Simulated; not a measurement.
Consider the redistribution: `C[Se][AlH][BH]S` + `F[SiH2][SiH3]` → `C[Se][AlH][F]` + `[SiH3][SiH2]BS`.

Program: an electronic-structure code. Geometries: PBE0-D4/def2-TZVP. ΔE: electronic, gas phase. CCSD(T)/CBS adds triple-zeta CCSD(T) − MP2 to the extrapolated MP2 energy (def2 sets, frozen cores). Functionals use def2-TZVPP. For Se outer-core shells are correlated without core-valence functions, which leaves a few kJ/mol of doubt a bond. Scalar relativity is left out up to krypton. One conformer a species, not always the lowest.

Problem. Is it downhill or uphill in electronic energy at CCSD(T)/CBS, and by how much? (Estimate.)

Solution. Computed: Downhill: ΔE = -18.8 kcal/mol.

Problem. What do these levels give: r2SCAN-D4, ωB97X-V, ωB97M-V, B2PLYP, r2SCAN, PBE0, MP2/def2-TZVPP, CCSD/def2-TZVPP, CCSD(T)/def2-TZVPP, HF/def2-QZVPP, SCS-MP2/def2-QZVPP, CCSD/CBS(def2)? (An estimate is asked.)

Solution. The calculation gave: r2SCAN-D4 -19.7, ωB97X-V -18.4, ωB97M-V -18.6, B2PLYP -19.0, r2SCAN -19.8, PBE0 -19.0, MP2/def2-TZVPP -19.7, CCSD/def2-TZVPP -18.6, CCSD(T)/def2-TZVPP -18.8, HF/def2-QZVPP -16.3, SCS-MP2/def2-QZVPP -18.7, CCSD/CBS(def2) -18.6 kcal/mol.

Largest T1 diagnostic among the species: 0.016.

In def2-TZVPP, CCSD(T) changes the Hartree–Fock value by −2.5 kcal/mol (the triples alone add −0.2 kcal/mol) and MP2 changes it by −3.5 kcal/mol.

Wall-clock times of runs on species here (8 to 11 atoms): PBE0-D4/def2-TZVPP single point (4 runs), 1.9 to 4.9 s each; CCSD(T)/def2-TZVPP single point (4 runs), 13 s to 3.7 min each. They ran on 2 to 4 threads of Arm Neoverse V1 or Intel Xeon Platinum 8488C (where recorded). Some hosts were shared, so the times are rough. The program was a development build.
